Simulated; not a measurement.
**Molecular dynamics of C$_{2}$H$_{5}$AlF$_{2}$**

Input file:

```yaml
crystal:
  periodic: [false, false, false]
  atoms:
    - { symbol: Al, position_ang: [-0.6356, 1.3184, 0.5213] }
    - { symbol: C, position_ang: [1.0932, -0.075, -0.0007] }
    - { symbol: C, position_ang: [-0.0144, -1.0125, -0.5084] }
    - { symbol: H, position_ang: [-1.1691, -0.576, 0.1172] }
    - { symbol: F, position_ang: [-1.0742, 2.6494, -0.3485] }
    - { symbol: F, position_ang: [-1.4772, 1.012, 1.9094] }
    - { symbol: H, position_ang: [1.8449, 0.1107, -0.7583] }
    - { symbol: H, position_ang: [1.5689, -0.4796, 0.8882] }
    - { symbol: H, position_ang: [-0.23, -0.8846, -1.5624] }
    - { symbol: H, position_ang: [0.0935, -2.0628, -0.2577] }
magnetization:
  spin_polarized: true
basis:
  gaussian: { orbitals: STO-3G }
hamiltonian:
  xc: pbe0
md:
  timestep: 0.5
  n_steps: 150
  ensemble: nve
  temperature: 300.0
  initial_velocities: maxwell_boltzmann
  seed: 368055
```

Run as:

```bash
$ dft run input.yaml --threads 1 --pin off --max-ram 2048MiB --backend cpu --events-out ev --progress --plain --runs-dir out
```

It starts from a rough guess of a transition structure, not a stationary point.

Output, in part (one step line in 6, the closing report, with atoms numbered from 0):

```
md step     0: t =     0.00 fs  T =   300.0 K  F+E_penalty+E_count = -13992.29300908 eV  E_kin = 0.310224 eV  conserved = -13991.98278508 eV  (26 SCF iters)
md step     6: t =     3.00 fs  T =  1007.2 K  F+E_penalty+E_count = -13993.02965344 eV  E_kin = 1.041514 eV  conserved = -13991.98813908 eV  (27 SCF iters)
md step    12: t =     6.00 fs  T =   877.2 K  F+E_penalty+E_count = -13992.87960865 eV  E_kin = 0.907063 eV  conserved = -13991.97254556 eV  (27 SCF iters)
md step    18: t =     9.00 fs  T =  1738.0 K  F+E_penalty+E_count = -13993.78559115 eV  E_kin = 1.797226 eV  conserved = -13991.98836554 eV  (26 SCF iters)
md step    24: t =    12.00 fs  T =  1700.4 K  F+E_penalty+E_count = -13993.74251367 eV  E_kin = 1.758317 eV  conserved = -13991.98419643 eV  (27 SCF iters)
md step    30: t =    15.00 fs  T =  2373.8 K  F+E_penalty+E_count = -13994.45745336 eV  E_kin = 2.454719 eV  conserved = -13992.00273471 eV  (25 SCF iters)
md step    36: t =    18.00 fs  T =  2210.8 K  F+E_penalty+E_count = -13994.28828785 eV  E_kin = 2.286143 eV  conserved = -13992.00214493 eV  (24 SCF iters)
md step    42: t =    21.00 fs  T =  1221.6 K  F+E_penalty+E_count = -13993.24846364 eV  E_kin = 1.263238 eV  conserved = -13991.98522517 eV  (26 SCF iters)
md step    48: t =    24.00 fs  T =  1585.3 K  F+E_penalty+E_count = -13993.63063298 eV  E_kin = 1.639299 eV  conserved = -13991.99133434 eV  (25 SCF iters)
md step    54: t =    27.00 fs  T =  1397.7 K  F+E_penalty+E_count = -13993.42981025 eV  E_kin = 1.445341 eV  conserved = -13991.98446963 eV  (24 SCF iters)
md step    60: t =    30.00 fs  T =  1551.2 K  F+E_penalty+E_count = -13993.59273001 eV  E_kin = 1.604059 eV  conserved = -13991.98867074 eV  (25 SCF iters)
md step    66: t =    33.00 fs  T =  1533.1 K  F+E_penalty+E_count = -13993.57018233 eV  E_kin = 1.585318 eV  conserved = -13991.98486479 eV  (27 SCF iters)
md step    72: t =    36.00 fs  T =  1812.7 K  F+E_penalty+E_count = -13993.86114168 eV  E_kin = 1.874505 eV  conserved = -13991.98663628 eV  (26 SCF iters)
md step    78: t =    39.00 fs  T =  1756.4 K  F+E_penalty+E_count = -13993.80369888 eV  E_kin = 1.816297 eV  conserved = -13991.98740190 eV  (25 SCF iters)
md step    84: t =    42.00 fs  T =  1378.3 K  F+E_penalty+E_count = -13993.41131504 eV  E_kin = 1.425294 eV  conserved = -13991.98602063 eV  (28 SCF iters)
md step    90: t =    45.00 fs  T =  1454.4 K  F+E_penalty+E_count = -13993.49627697 eV  E_kin = 1.504013 eV  conserved = -13991.99226379 eV  (27 SCF iters)
md step    96: t =    48.00 fs  T =  1075.5 K  F+E_penalty+E_count = -13993.10320260 eV  E_kin = 1.112179 eV  conserved = -13991.99102382 eV  (27 SCF iters)
md step   102: t =    51.00 fs  T =   897.1 K  F+E_penalty+E_count = -13992.91809200 eV  E_kin = 0.927659 eV  conserved = -13991.99043285 eV  (27 SCF iters)
md step   108: t =    54.00 fs  T =  1073.8 K  F+E_penalty+E_count = -13993.09855092 eV  E_kin = 1.110364 eV  conserved = -13991.98818663 eV  (27 SCF iters)
md step   114: t =    57.00 fs  T =  1733.3 K  F+E_penalty+E_count = -13993.78818190 eV  E_kin = 1.792325 eV  conserved = -13991.99585647 eV  (26 SCF iters)
md step   120: t =    60.00 fs  T =  1520.0 K  F+E_penalty+E_count = -13993.56131360 eV  E_kin = 1.571763 eV  conserved = -13991.98955044 eV  (27 SCF iters)
md step   126: t =    63.00 fs  T =  1616.7 K  F+E_penalty+E_count = -13993.65706291 eV  E_kin = 1.671843 eV  conserved = -13991.98521979 eV  (26 SCF iters)
md step   132: t =    66.00 fs  T =  2413.3 K  F+E_penalty+E_count = -13994.48657445 eV  E_kin = 2.495566 eV  conserved = -13991.99100836 eV  (25 SCF iters)
md step   138: t =    69.00 fs  T =  2015.0 K  F+E_penalty+E_count = -13994.06595606 eV  E_kin = 2.083657 eV  conserved = -13991.98229883 eV  (25 SCF iters)
md step   144: t =    72.00 fs  T =  1736.7 K  F+E_penalty+E_count = -13993.78331625 eV  E_kin = 1.795908 eV  conserved = -13991.98740808 eV  (25 SCF iters)
md step   150: t =    75.00 fs  T =  1562.1 K  F+E_penalty+E_count = -13993.60065803 eV  E_kin = 1.615314 eV  conserved = -13991.98534431 eV  (24 SCF iters)
Total energy: -13993.60067379 eV, -514.2553395586 hartree
Atom 0 at    -0.678129     1.217810     0.560397 Å, force    -0.478688    -1.474491     1.200797 eV/Å
Atom 1 at     0.616527     0.069752     0.114544 Å, force     0.657721    -1.590597    -0.951722 eV/Å
Atom 2 at     0.150998    -1.171185    -0.784983 Å, force    -0.881586     2.838653    -4.489523 eV/Å
Atom 3 at     0.521599    -2.063065    -0.422704 Å, force     1.423732    -2.872954     1.216691 eV/Å
Atom 4 at    -0.909932     2.462796    -0.282716 Å, force    -0.945103     4.205191    -3.085263 eV/Å
Atom 5 at    -1.403219     1.353221     1.943081 Å, force    -1.238422    -0.188085     2.384289 eV/Å
Atom 6 at     1.359317     0.726176    -0.361779 Å, force     0.160709    -0.752957    -0.436889 eV/Å
Atom 7 at     1.030822    -0.132674     1.114423 Å, force     0.348032    -1.287007    -0.544259 eV/Å
Atom 8 at    -0.977359    -1.377945    -0.951880 Å, force     1.728128     1.018525     0.933199 eV/Å
Atom 9 at     0.530834    -1.100385    -1.949818 Å, force    -0.774522     0.103721     3.772680 eV/Å
Dipole moment:     0.015947    -0.147164    -0.037154 e Å
```

The run went to its last step. The conserved energy stayed within 2 meV per atom of its start (net change -0.26 meV per atom), so the integration is sound. The system heated up, since it started high on the potential surface and ran downhill. A run of 0.075 ps of so small a system gives no equilibrium averages. The orbitals stay closed-shell, which can raise the energy where a bond breaks towards radicals; this wasn't checked here. Limits of this set-up: minimal basis.

The step under study would form Al1–H4 and break Al1–C2, C3–H4. These pairs go: Al1–H4 2.01 → 3.63 Å, Al1–C2 2.28 → 1.79 Å, C3–H4 1.38 → 1.03 Å. In the last frame they stand as before the step (other bonds may differ from the relaxed reactants and products). It ends as one piece, C2H5AlF2. Pairs count as bonded within 1.25 times the sum of covalent radii (0.12 Å more for H–H).

Last frame:

```xyz
10
Properties=species:S:1:pos:R:3
Al -0.678 1.218 0.560
C 0.617 0.070 0.115
C 0.151 -1.171 -0.785
H 0.522 -2.063 -0.423
F -0.910 2.463 -0.283
F -1.403 1.353 1.943
H 1.359 0.726 -0.362
H 1.031 -0.133 1.114
H -0.977 -1.378 -0.952
H 0.531 -1.100 -1.950
```

Run time: 7.8 min on 1 thread of AMD EPYC 7R43 64-Core Processor (Zen 3), with other jobs on the host, peak memory 0.14 GiB.
